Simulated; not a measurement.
Tc2+, configuration [Ar] 3d10 4s2 4p5.5 4d5 4f0.5 (fractional occupations, a model configuration). Calculated with a radial shooting solver on a logarithmic mesh with Libxc functionals: scalar-relativistic Kohn-Sham, XLYP, spin-polarised, spherical densities, point nucleus; open shells are filled with parallel spins first (spin-orbit coupling, left out, can overturn this in heavy ions).

Normalised radial functions P(r) = r R(r), r in bohr:

| r | 3d down | 4p down |
|---|---|---|
| 0.001362 | 0.0000 | 0.0009 |
| 0.001861 | 0.0000 | 0.0016 |
| 0.002522 | 0.0000 | 0.0028 |
| 0.003445 | 0.0001 | 0.0050 |
| 0.004669 | 0.0002 | 0.0086 |
| 0.006379 | 0.0005 | 0.0149 |
| 0.008645 | 0.0012 | 0.0254 |
| 0.01181 | 0.0028 | 0.0432 |
| 0.01601 | 0.0066 | 0.0709 |
| 0.02187 | 0.0152 | 0.1142 |
| 0.02964 | 0.0337 | 0.1738 |
| 0.04049 | 0.0735 | 0.2501 |
| 0.05487 | 0.1505 | 0.3244 |
| 0.07497 | 0.2955 | 0.3637 |
| 0.1016 | 0.5282 | 0.3098 |
| 0.1388 | 0.8668 | 0.1086 |
| 0.1881 | 1.2423 | -0.2102 |
| 0.257 | 1.5394 | -0.5075 |
| 0.3483 | 1.5785 | -0.5239 |
| 0.4758 | 1.2897 | -0.1147 |
| 0.6449 | 0.8094 | 0.5272 |
| 0.881 | 0.3558 | 1.0015 |
| 1.194 | 0.1044 | 0.9910 |
| 1.631 | 0.0170 | 0.6251 |
| 2.211 | 0.0014 | 0.2633 |
| 3.02 | 0.0000 | 0.0663 |
| 4.093 | 0.0000 | 0.0090 |
| 5.592 | 0.0000 | 0.0005 |
| 7.578 | 0.0000 | 0.0000 |
| 10.35 | 0.0000 | 0.0000 |
| 14.03 | 0.0000 | 0.0000 |
| 19.17 | 0.0000 | 0.0000 |

3d down: eigenvalue -270.93 eV, 0 radial nodes, <r> = 0.399 bohr, 90 % of the charge inside 0.636 bohr. 4p down: eigenvalue -63.535 eV, 2 radial nodes at r = 0.155, 0.504 bohr, <r> = 1.16 bohr, 90 % of the charge inside 1.72 bohr.

Time and hardware: the run behind this took 0.24 s (wall time) on one thread (processor not recorded).
